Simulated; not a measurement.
Values are calculated unless marked as measured or tabulated.
All-electron atom: the plutonium ion Pu16+ in [Xe] 4f14 5d10.

Level of theory: scalar-relativistic Kohn-Sham, SCAN, spin-polarised, spherical densities, finite nucleus; meta-GGA in the generalised Kohn-Sham scheme; Fermi nuclear charge, rms radius 5.8948 fm (a radial shooting solver on a logarithmic mesh with Libxc functionals).

Energy parts (Ry):
| part | energy |
|---|---|
| total | -58965.4753 |
| kinetic | 69907.7208 |
| electron-nucleus | -148066.4302 |
| Hartree | 20156.1837 |
| exchange-correlation | -962.9496 |

Orbitals (lengths in bohr, moments of r in powers of bohr; r(90%) holds 90 % of the orbital's charge):
orbital  occ.  eigenvalue (Ry)      <r^2>  r(90%)  <1/r>      <r>
1s          2        -9011.042  0.0002464  0.0245  127.4  0.01322
2s          2        -1719.130   0.003667  0.0867  30.09  0.05546
2p          6        -1421.743   0.003316  0.0851  24.83  0.05199
3s          2        -454.4068    0.02346   0.210  11.08   0.1431
3p          6        -371.9390    0.02537   0.221  9.605   0.1478
3d         10        -302.3478    0.02120   0.208  8.879   0.1347
4s          2        -133.6435     0.1076   0.441  4.840   0.3089
4p          6        -106.5886     0.1260   0.481  4.245   0.3332
4d         10        -80.00057     0.1371   0.510  3.835   0.3453
4f         14        -52.26128     0.1339   0.523  3.496   0.3388
5s          2        -45.94120     0.4476   0.891  2.214   0.6336
5p          6        -37.30095     0.5546   0.994  1.933   0.7045
5d         10        -28.10523     0.7078    1.13  1.670   0.7933

The highest occupied level is 5d at -382.39 eV. The density falls to 0.001 e/bohr^3 at r = 1.90 bohr. Summed over all electrons, <r^2> = 15.96 bohr^2, which gives a Langevin (diamagnetic) susceptibility term of -12.6 x 10^-6 cm^3/mol.

Run time: the run behind this took 0.27 s of wall time on one thread (processor not recorded).
